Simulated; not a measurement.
A set of 12 reactions (ligand exchange), with CCSD(T)/CBS values in kJ/mol:

```json
{"reaction": "`N[Si](N)(O)[SiH3]` + `[GeH3][SeH]` → `[SiH3][Se][GeH3]` + `N[SiH](N)O`", "ΔE": "-78.2"}
{"reaction": "`NB(O)O[SiH3]` + H₂Se → `NB(O)[SeH]` + `O[SiH3]`", "ΔE": "72.2"}
{"reaction": "`C#C[SiH2][AlH][Cl]` + PH₃ → `C#C[SiH2]P` + `[AlH2][Cl]`", "ΔE": "-14.6"}
{"reaction": "`NB(O)O[SiH3]` + CH₃OH → `COB(N)O[SiH3]` + H₂O", "ΔE": "-6.7"}
{"reaction": "`C=N[SiH](O)F` + `[NH2][GeH3]` → `O[SiH](F)[NH][GeH3]` + `C=N`", "ΔE": "-34.1"}
{"reaction": "`NB(F)[CH2][GeH3]` + `CBS` → `CB[S][GeH3]` + `CB(N)F`", "ΔE": "-47.5"}
{"reaction": "`N[Si](F)(F)F` + `CC(C)(C)N` → `CC(C)(C)N[Si](F)(F)F` + NH₃", "ΔE": "-4.1"}
{"reaction": "`C=C[SiH2][SiH](F)F` + `C=C[SiH2]S` → `C=C[SiH2]S[SiH](F)F` + `C=C[SiH3]`", "ΔE": "-85.4"}
{"reaction": "`[NH2][Mo](=[O])(=[O])[F]` + HCl → `[NH2][Mo](=[O])(=[O])[Cl]` + H–F", "ΔE": "-17.1"}
{"reaction": "`[SiH3][CH2][AlH][S][SiH3]` + `OC(S)S` → `OC(S)S[SiH3]` + `[CH3][AlH][S][SiH3]`", "ΔE": "-48.7"}
{"reaction": "`[NH2][W](=[O])(=[O])[OH]` + H–F → `[O]=[W](=[O])([OH])[F]` + NH₃", "ΔE": "-42.4"}
{"reaction": "`C=N[SiH2][AlH][SiH3]` + `O[SiH3]` → `C=N[SiH2]O[SiH3]` + `[AlH2][SiH3]`", "ΔE": "-119.2"}
```

Calculated with an electronic-structure code (gas phase, PBE0-D4/def2-TZVP geometries, no zero-point term in ΔE). CBS: MP2 limit from def2 TZ/QZ plus the TZ coupled-cluster correction, frozen cores. This one scheme is used for every species. DFT in def2-TZVPP. B3LYP here is the variant with VWN-RPA as its local correlation; programs differ in this. def2 core potentials past Kr. For Ge, Mo, Se, W outer-core shells are correlated without core-valence functions, which leaves a few kJ/mol of doubt a bond. Scalar relativity is left out up to krypton. One conformer a species, not always the lowest.

(1) Give the mean, mean absolute and largest difference (level minus CCSD(T)/CBS, kJ/mol) for: PBE0-D4, ωB97X-V, B2PLYP, r2SCAN, PBE0, B3LYP, HF/def2-TZVPP, MP2/def2-TZVPP, SCS-MP2/def2-TZVPP, CCSD(T)/def2-TZVPP, HF/def2-QZVPP, MP2/def2-QZVPP, SCS-MP2/def2-QZVPP, MP2/CBS(def2). (An estimate is asked.)

The largest T1 diagnostic in the set is 0.024, for `[NH2][Mo](=[O])(=[O])[F]` (customary mark 0.02).

CCSD(T)/CBS is a level of theory with its own doubt, and the functionals carry their triple-zeta basis error, so these figures describe this set and don't rank the functionals.

## Answers

(1) The calculation gave: 
```tsv
level	mean	mean absolute	largest
PBE0-D4	3.2	5.8	18.0
ωB97X-V	2.0	4.8	20.2
B2PLYP	1.0	4.9	-12.9
r2SCAN	1.7	6.2	-18.5
PBE0	4.7	8.0	18.4
B3LYP	4.2	8.3	19.2
HF/def2-TZVPP	0.6	10.6	-28.8
MP2/def2-TZVPP	-3.9	4.1	-14.3
SCS-MP2/def2-TZVPP	-2.3	3.3	-10.2
CCSD(T)/def2-TZVPP	1.5	2.2	4.8
HF/def2-QZVPP	0.3	11.1	-31.7
MP2/def2-QZVPP	-4.8	5.1	-17.1
SCS-MP2/def2-QZVPP	-3.2	4.1	-11.6
MP2/CBS(def2)	-5.4	6.0	-19.1
```

Wall times of runs on species here (2 to 19 atoms): PBE0-D4/def2-TZVPP single point (44 runs), 0.15 to 15 s each on 2 to 5 threads, plus one NVIDIA H100 GPU for 5 of the runs; CCSD(T)/def2-QZVPP single point (11 runs), 0.75 to 87 s each on 2 to 4 threads, plus one NVIDIA H100 GPU for 2 of the runs; PBE0-D4/def2-TZVP relaxation (44 runs), 0.65 s to 6.6 min each on 2 to 5 threads, plus one NVIDIA H100 GPU for 6 of the runs; PBE0-D4/def2-TZVP vibrational analysis (34 runs), 0.8 s to 5.4 min each on 2 to 4 threads, plus one NVIDIA H100 GPU for one of the runs. They ran on various AMD EPYC, Arm Neoverse and Intel Xeon processors (where recorded). Some hosts and some GPUs were shared with other jobs. The program was a development build.
